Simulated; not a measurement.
Born–Oppenheimer molecular dynamics of BrH + FH (4 atoms, charge 0, multiplicity 1). It starts from a relaxed structure.

The calculation used RKS B3LYP/def2-SVP.

* ensemble: NVT, Langevin thermostat
* time step: 0.5 fs
* steps asked: 250
* set temperature: 1000 K
* friction: 0.005 /fs
* seed: 855877

Frames 2.5 fs apart, positions in Å, forces in eV/Å.

Velocities at 70.0 fs (Å/ps):

```
F 4.28 9.03 2.65
H 22.88 -10.93 -6.58
Br 0.86 -1.12 -4.39
H 8.10 15.72 -18.94
```

```xyz
4
Properties=species:S:1:pos:R:3:forces:R:3 time_fs=70.0 energy_less_start_eV=0.184 T=511
F 0.825 0.635 -1.030 0.01 -1.28 0.37
H 0.920 -0.254 -0.706 0.23 1.15 -0.55
Br -0.794 -0.199 1.704 -0.09 -0.16 0.28
H -0.530 -0.083 0.313 -0.16 0.29 -0.10
4
Properties=species:S:1:pos:R:3:forces:R:3 time_fs=72.5 energy_less_start_eV=0.170 T=504
F 0.835 0.654 -1.025 0.03 -0.98 0.19
H 0.979 -0.239 -0.753 0.19 0.86 -0.37
Br -0.791 -0.201 1.693 0.10 -0.05 -0.76
H -0.514 -0.043 0.261 -0.32 0.18 0.94
4
Properties=species:S:1:pos:R:3:forces:R:3 time_fs=75.0 energy_less_start_eV=0.152 T=498
F 0.843 0.668 -1.022 -0.48 1.44 -0.45
H 1.048 -0.185 -0.817 0.65 -1.55 0.29
Br -0.789 -0.204 1.681 0.10 -0.01 -0.80
H -0.508 -0.001 0.253 -0.27 0.11 0.96
4
Properties=species:S:1:pos:R:3:forces:R:3 time_fs=77.5 energy_less_start_eV=0.079 T=670
F 0.849 0.684 -1.019 0.05 -0.46 -0.02
H 1.150 -0.188 -0.870 0.05 0.38 -0.11
Br -0.787 -0.208 1.669 -0.07 -0.11 0.03
H -0.520 0.045 0.285 -0.02 0.19 0.09
4
Properties=species:S:1:pos:R:3:forces:R:3 time_fs=80.0 energy_less_start_eV=0.095 T=616
F 0.855 0.702 -1.011 0.57 -1.46 0.05
H 1.245 -0.168 -0.923 -0.52 1.41 -0.16
Br -0.783 -0.211 1.657 -0.26 -0.31 0.97
H -0.527 0.093 0.319 0.21 0.36 -0.87
4
Properties=species:S:1:pos:R:3:forces:R:3 time_fs=82.5 energy_less_start_eV=0.054 T=688
F 0.860 0.718 -1.000 -0.33 0.51 -0.13
H 1.310 -0.082 -0.977 0.37 -0.53 0.02
Br -0.778 -0.214 1.646 -0.22 -0.26 0.68
H -0.505 0.155 0.315 0.18 0.27 -0.56
4
Properties=species:S:1:pos:R:3:forces:R:3 time_fs=85.0 energy_less_start_eV=0.052 T=692
F 0.863 0.735 -0.990 -0.71 1.05 -0.09
H 1.385 -0.006 -1.044 0.74 -1.03 -0.05
Br -0.774 -0.218 1.635 -0.02 0.07 -0.33
H -0.477 0.233 0.287 -0.01 -0.09 0.47
4
Properties=species:S:1:pos:R:3:forces:R:3 time_fs=87.5 energy_less_start_eV=0.064 T=711
F 0.864 0.748 -0.979 0.70 -0.67 -0.35
H 1.474 0.036 -1.115 -0.67 0.74 0.20
Br -0.772 -0.223 1.622 0.05 0.25 -0.66
H -0.461 0.313 0.288 -0.07 -0.31 0.81
4
Properties=species:S:1:pos:R:3:forces:R:3 time_fs=90.0 energy_less_start_eV=0.060 T=673
F 0.867 0.759 -0.970 0.62 -0.40 -0.41
H 1.517 0.110 -1.182 -0.58 0.50 0.25
Br -0.771 -0.229 1.608 -0.02 0.19 -0.36
H -0.455 0.391 0.329 -0.02 -0.29 0.53
4
Properties=species:S:1:pos:R:3:forces:R:3 time_fs=92.5 energy_less_start_eV=0.067 T=626
F 0.870 0.766 -0.963 -0.56 0.72 0.04
H 1.529 0.200 -1.244 0.61 -0.60 -0.21
Br -0.770 -0.234 1.594 -0.21 -0.19 0.41
H -0.446 0.448 0.393 0.15 0.07 -0.23
4
Properties=species:S:1:pos:R:3:forces:R:3 time_fs=95.0 energy_less_start_eV=0.111 T=476
F 0.874 0.775 -0.953 0.22 0.06 -0.29
H 1.560 0.258 -1.310 -0.17 0.05 0.13
Br -0.768 -0.238 1.579 -0.50 -0.84 1.42
H -0.444 0.479 0.451 0.44 0.73 -1.25
4
Properties=species:S:1:pos:R:3:forces:R:3 time_fs=97.5 energy_less_start_eV=0.107 T=527
F 0.880 0.786 -0.941 0.75 -0.26 -0.64
H 1.571 0.308 -1.369 -0.68 0.39 0.46
Br -0.768 -0.241 1.566 -0.39 -0.58 0.95
H -0.418 0.527 0.458 0.31 0.45 -0.77
```

Of the whole run (125 fs, mean temperature of the second half 529 K): The mean temperature of the second half is 47 % below the set value. A run of 0.12 ps of so small a system gives no equilibrium averages.

Time of the run: 3.9 min on 1 CPU thread of a shared host.
